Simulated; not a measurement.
A set of 12 reactions (hydrolysis), with CCSD(T)/CBS values in kJ/mol:

| reaction | ΔE |
| --- | --- |
| `CS[SiH](F)F` + H₂O → `CS[SiH](O)F` + H–F | 37.4 |
| `N[SiH]([GaH2])[TeH]` + H₂O → `N[SiH](O)[GaH2]` + H₂Te | 2.2 |
| `C[N](C)[Ge][NH2]` + H₂O → `C[N](C)[Ge][OH]` + NH₃ | -23.8 |
| `[CH3][W]([CH3])(=[S])=[S]` + H₂O → `[CH3][W]([OH])(=[S])=[S]` + CH₄ | -125.8 |
| `F[SiH2]O[SiH](F)F` + H₂O → `O[SiH](F)F` + `O[SiH2]F` | 17.7 |
| `[CH3][Zr]([OH])([OH])[F]` + H₂O → `[CH3][Zr]([OH])([OH])[OH]` + H–F | 50.2 |
| `[SiH3][SiH2][GeH2][SiH3]` + H₂O → `[OH][GeH2][SiH3]` + `[SiH3][SiH3]` | 20.5 |
| `[CH3][GeH]([NH2])[SiH3]` + H₂O → `[CH3][GeH]([NH2])[OH]` + SiH₄ | -32.0 |
| `C=C[SiH2][SiH2]C` + H₂O → `C=C[SiH2][SiH2]O` + CH₄ | -84.5 |
| `N[Si](O)([SiH3])Cl` + H₂O → `O[Si](O)([SiH3])Cl` + NH₃ | -46.8 |
| `[CH3][Ta](=[NH])([OH])[Cl]` + H₂O → `[CH3][Ta](=[NH])([OH])[OH]` + HCl | 12.1 |
| `[OH][Ge]([OH])([F])[SiH3]` + H₂O → `[OH][Ge]([OH])([OH])[SiH3]` + H–F | 32.1 |

Isolated molecules relaxed with PBE0-D4/def2-TZVP; ΔE leaves out vibrations. CCSD(T)/CBS adds triple-zeta CCSD(T) − MP2 to the extrapolated MP2 energy (def2 sets, frozen cores). This one scheme is used for every species. DFT in def2-TZVPP. B3LYP here is the variant with VWN-RPA as its local correlation; programs differ in this. def2 core potentials past Kr. For Ga, Ge, Ta, Te, W, Zr outer-core shells are correlated without core-valence functions, which leaves a few kJ/mol of doubt a bond. Scalar relativity is left out up to krypton. Each species was taken in one conformer, which may not be the lowest. Close contacts that the SMILES don't draw, and that count in the energies: Te···Ga 2.88 Å in `N[SiH]([GaH2])[TeH]`.

**Question.** Give the mean, mean absolute and largest difference (level minus CCSD(T)/CBS, kJ/mol) for: PBE-D4, PBE0-D4, ωB97X-V, B2PLYP, PBE, r2SCAN, B3LYP, MP2/def2-TZVPP, CCSD/def2-TZVPP, CCSD(T)/def2-TZVPP, HF/def2-QZVPP, SCS-MP2/def2-QZVPP, MP2/CBS(def2), CCSD/CBS(def2). (An estimate is asked.)

**Answer.** The program gave:
| level | mean | mean absolute | largest |
| --- | --- | --- | --- |
| PBE-D4 | 1.8 | 6.0 | 14.0 |
| PBE0-D4 | 1.8 | 3.8 | 10.6 |
| ωB97X-V | -5.5 | 7.9 | -23.2 |
| B2PLYP | -6.5 | 8.5 | -21.5 |
| PBE | -0.5 | 5.8 | -12.3 |
| r2SCAN | -2.8 | 5.9 | -13.2 |
| B3LYP | -7.6 | 11.1 | -28.2 |
| MP2/def2-TZVPP | -2.2 | 3.3 | -7.5 |
| CCSD/def2-TZVPP | -4.6 | 5.0 | -22.7 |
| CCSD(T)/def2-TZVPP | -3.5 | 3.5 | -13.5 |
| HF/def2-QZVPP | -12.3 | 17.4 | -58.9 |
| SCS-MP2/def2-QZVPP | -3.6 | 4.6 | -13.3 |
| MP2/CBS(def2) | 1.3 | 3.3 | 10.4 |
| CCSD/CBS(def2) | -1.2 | 2.0 | -9.2 |

The largest T1 diagnostic in the set is 0.023, for `[CH3][W]([CH3])(=[S])=[S]` (customary mark 0.02).

CCSD(T)/CBS is a level of theory with its own doubt, and the functionals carry their triple-zeta basis error, so these figures describe this set and don't rank the functionals.

Wall times of runs on species here (2 to 15 atoms): PBE-D4/def2-TZVPP single point (33 runs), 0.2 to 4.8 s each on 2 to 4 threads; PBE0-D4/def2-TZVPP single point (33 runs), 0.15 to 6.5 s each on 2 to 4 threads; wB97X-V/def2-TZVPP single point (33 runs), 0.4 to 15 s each on 2 to 4 threads; MP2/def2-QZVPP single point (26 runs), 5 to 47 s each on 2 to 4 threads, plus one NVIDIA H100 GPU for one of the runs; CCSD(T)/def2-TZVPP single point (33 runs), 0.25 s to 16 min each on 2 to 4 threads, plus one NVIDIA H100 GPU for one of the runs; PBE0-D4/def2-TZVP vibrational analysis (29 runs), 0.8 s to 5 min each on 2 to 4 threads. They ran on various AMD EPYC, Arm Neoverse and Intel Xeon processors (where recorded). Some hosts and some GPUs were shared, and the program was a development build.
